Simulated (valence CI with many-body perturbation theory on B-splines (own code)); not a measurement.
Bh⁷⁴⁺: one-electron terms

Calculated by relativistic CI+MBPT: five valence electrons over a frozen Dirac-Fock core [Ar] 3d10, a basis of 11 s, 11 p, 10 d, 8 f, 5 g, 2 h functions for each j, with the one-electron correlation potential Σ1, the two-electron term Σ2, the three-electron term Σ3, Breit, model QED; selected CI, second order for the rest, scaled by the run's own slope (own B-spline code, finite nucleus).

No measured spectrum was set against this ion. As an estimate, large intervals hold to a few tenths of a per cent, small ones and those within an open d or f shell to about a per cent. Among the levels kept, up to 2200 cm⁻¹ of a level comes from second order outside the variational space, and about a tenth of that is noise between levels of different J, which matters for small intervals.

These are the spectroscopic orbitals of the CI (the correlating ones are not listed), shaped by the core and the other valence electrons. h is the expectation value of the core's Dirac-Fock operator, without the valence repulsion; Σ1 is computed up to l = 3 at one energy for each symmetry, that of its lowest orbital but kept below the first core excitation, so for empty shells it is not the orbital's own correlation shift; Breit and QED include the response of the core.

```csv
Orbital,h (hartree),Σ1 (cm⁻¹),Breit (cm⁻¹),QED (cm⁻¹),⟨r⟩ (bohr)
4s1/2,-263.11,-18958,73660,53874,0.2280
5s1/2,-158.07,-6859,32759,24943,0.3819
6s1/2,-105.37,-3336,17026,13378,0.5768
7s1/2,-75.215,-1904,10116,8019,0.8112
8s1/2,-56.365,-1196,6502,5182,1.085
9s1/2,-43.803,-803,4427,3541,1.400
4p1/2,-255.99,-21204,114759,11548,0.2223
5p1/2,-154.57,-7726,51741,5361,0.3790
6p1/2,-103.42,-3803,26826,2907,0.5761
7p1/2,-74.024,-2184,16051,1753,0.8128
8p1/2,-55.586,-1378,10365,1137,1.089
9p1/2,-43.266,-928,7081,779,1.406
4p3/2,-228.18,-14800,50571,11953,0.2517
5p3/2,-141.29,-6061,23789,5753,0.4166
6p3/2,-96.067,-3141,15307,3198,0.6218
7p3/2,-69.534,-1856,9336,1960,0.8667
8p3/2,-52.646,-1193,6112,1287,1.151
9p3/2,-41.237,-814,4219,891,1.476
4d3/2,-218.26,-18482,46952,-1122,0.2379
5d3/2,-136.46,-7277,22336,-422,0.4070
6d3/2,-93.365,-3736,12384,-204,0.6158
7d3/2,-67.872,-2199,7583,-114,0.8643
8d3/2,-51.551,-1411,4979,-70.5,1.153
4d5/2,-213.01,-16242,30446,1101,0.2452
5d5/2,-133.87,-6372,13895,638,0.4160
6d5/2,-91.892,-3273,7796,388,0.6265
7d5/2,-66.957,-1929,4727,250,0.8769
8d5/2,-50.944,-1240,3087,169,1.167
4f5/2,-202.96,-17218,22819,-1641,0.2169
5f5/2,-129.32,-5655,9610,-773,0.3926
6f5/2,-89.403,-2842,5010,-430,0.6068
7f5/2,-65.44,-1677,2988,-265,0.8609
4f7/2,-201.26,-15513,11371,-488,0.2202
5f7/2,-128.39,-5142,4883,-196,0.3964
6f7/2,-88.858,-2610,2645,-101,0.6113
7f7/2,-65.094,-1551,1600,-59.3,0.8660
5g7/2,-125.84,,1374,-233,0.3554
6g7/2,-87.438,,1086,-155,0.5724
7g7/2,-64.222,,742,-104,0.8292
5g9/2,-125.41,,312,39.0,0.3574
6g9/2,-87.188,,249,5.2,0.5747
7g9/2,-64.062,,163,-2.1,0.8318
6h9/2,-86.863,,,,0.5145
6h11/2,-86.703,,,,0.5161
```

Among the shells of the start configuration 4s2 4p3, Σ1 is largest in size for 4p1/2, where it is 0.038 % of h.

Lowest root of each symmetry, sizes in configuration state functions:

```
   J  Parity  Roots  Reference  Variational  Second order  Change by selected CI (cm⁻¹)  Change by second order (cm⁻¹)
 1/2    even     17         62        31994       1393271                        -19433                           -553
 3/2    even     26        102        31998       2505930                        -22280                           -805
 5/2    even     27        113        31992       2988993                        -23780                          -1069
 7/2    even     21         93        32000       3024523                        -18939                          -1726
 9/2    even     15         64        31987       2824411                        -18932                          -1505
11/2    even      6         30        31982       2464193                        -29135                           -859
13/2    even      2         10        31984       1764421                        -37640                           -334
 1/2     odd     15         86        32000       1098553                        -15909                           -468
 3/2     odd     25        145        31997       1838305                        -16418                           -616
 5/2     odd     24        163        31993       2279040                        -18546                          -1281
 7/2     odd     19        152        31999       2369133                        -30393                          -1008
 9/2     odd     11        116        32000       2347995                        -22514                          -1171
11/2     odd      3         74        31994       1803927                        -25233                           -493
```

Time and hardware: the run behind this needed 3.5 min (wall time) on one thread of Intel Xeon 6975P-C (Granite Rapids). The host was shared with other jobs.
